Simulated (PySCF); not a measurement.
CH6AlClSi, SMILES [Cl][Al]([CH3])[SiH3].

The structure is a stationary point at PBE0-D3(BJ)/def2-SVP. The structure was generated by enumeration; whether it is a known compound was not checked.

Two levels are set side by side: PBE/def2-TZVP (PySCF) and HF/def2-TZVP (PySCF). Same geometry, gas phase. Differences are taken from unrounded values.

```json
[
 {"quantity": "orbital gap (eV)", "PBE": "4.07"},
 {"quantity": "highest occupied level (eV)", "PBE": "-6.45"},
 {"quantity": "lowest empty level (eV)", "PBE": "-2.37"},
 {"quantity": "dipole moment (D)", "PBE": "1.75"},
 {"quantity": "mean polarisability (bohr³)", "PBE": "85.6"}
]
```

### Question
These are the PBE values. What does HF give? (An estimate is asked for; the answer gives what the named calculation found.)

### Answer

```tsv
quantity	HF	PBE minus HF
orbital gap (eV)	11.36	-7.28
highest occupied level (eV)	-10.16	3.71
lowest empty level (eV)	1.20	-3.57
dipole moment (D)	1.91	-0.15
mean polarisability (bohr³)	75.4	10.3
```

Without exact exchange PBE keeps part of each electron's self-repulsion, which lifts occupied levels and narrows the gap. PBE's more diffuse valence density responds more strongly to a field. Differences between two approximate levels are no errors against the true value.

Rough cost on one machine, each run with all the roots and properties that it gave: HF against PBE about 1/4.
